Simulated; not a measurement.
Reactions of `C=[CH][GeH2][SiH3]`.

Isolated molecules relaxed with PBE0-D4/def2-TZVP; ΔE leaves out vibrations. CCSD(T)/CBS adds triple-zeta CCSD(T) − MP2 to the extrapolated MP2 energy (def2 sets, frozen cores). This one scheme is used for every species. Double bonds are as drawn, so ΔE can hold a change between cis and trans. Functionals use def2-TZVPP. For Ge, Sc outer-core shells are correlated without core-valence functions, which leaves a few kJ/mol of doubt a bond. Scalar relativity is left out up to krypton. Each species was taken in one conformer, which may not be the lowest.

| reaction | CCSD/CBS(def2) (kJ/mol) | MP2/CBS(def2) (kJ/mol) | ωB97X-V (kJ/mol) | PBE-D4 (kJ/mol) | CCSD(T)/CBS(def2) (kJ/mol) |
| --- | --- | --- | --- | --- | --- |
| `C=[CH][GeH2][SiH3]` + `[CH3][GeH2][GeH3]` → `[SiH3][GeH2][GeH2][GeH3]` + propene | -39 | -37 | -40 | -48 | -38 |
| `C=[CH][GeH2][SiH3]` + `[SiH3]N[SiH2]Cl` → `C=CN([SiH3])[SiH2]Cl` + `[SiH3][GeH3]` | 47 | 44 | 36 | 31 | 44 |
| `C=[CH][GeH2][SiH3]` + `O[Si](O)(F)O[SiH3]` → `[SiH3][O][GeH2][SiH3]` + `C=C[Si](O)(O)F` | 85 | 85 | 75 | 72 | 84 |
| `C=[CH][GeH2][SiH3]` + `F/C=C\S` → `[SiH3][GeH2][SH]` + `C=C/C=C\F` | -93 | -92 | -92 | -95 | -91 |
| `C=[CH][GeH2][SiH3]` + `[SiH3][SiH2][SiH2][SiH2][GeH3]` → `[SiH3][SiH2][SiH2][SiH2][GeH2][SiH3]` + `C=[CH][GeH3]` | -7 | -9 | -7 | -7 | -8 |
| `C=[CH][GeH2][SiH3]` + `C[O][Zn][OH]` → `C=[CH][GeH3]` + `C[O][Zn][O][SiH3]` | -93 | -92 | -90 | -63 | -89 |
| `C=[CH][GeH2][SiH3]` + `N=C(O)F` → `O/C(F)=N/[SiH3]` + `C=[CH][GeH3]` | -32 | -37 | -33 | -18 | -31 |
| `C=[CH][GeH2][SiH3]` + `CCBS` → `CCBS[SiH3]` + `C=[CH][GeH3]` | -33 | -40 | -33 | -24 | -33 |
| `C=[CH][GeH2][SiH3]` + H₂ → `[SiH3][GeH3]` + ethylene | -37 | -23 | -37 | -31 | -31 |
| `C=[CH][GeH2][SiH3]` + `[OH][Sc]([OH])[OH]` → `[OH][Sc]([OH])[O][SiH3]` + `C=[CH][GeH3]` | -101 | -101 | -96 | -74 | -98 |

Largest T1 diagnostic: 0.017, for `C[O][Zn][OH]`.

Wall-clock times of runs on species here (2 to 20 atoms): PBE-D4/def2-TZVPP single point (26 runs), 0.1 to 6.5 s each on 2 to 4 threads, plus one NVIDIA H100 GPU for 5 of the runs; PBE0-D4/def2-TZVP vibrational analysis (20 runs), 0.15 s to 4.3 min each on 2 to 4 threads, plus one NVIDIA H100 GPU for 2 of the runs. They ran on various AMD EPYC, Arm Neoverse and Intel Xeon processors (where recorded). Some hosts and some GPUs were shared with other jobs. The program was a development build.
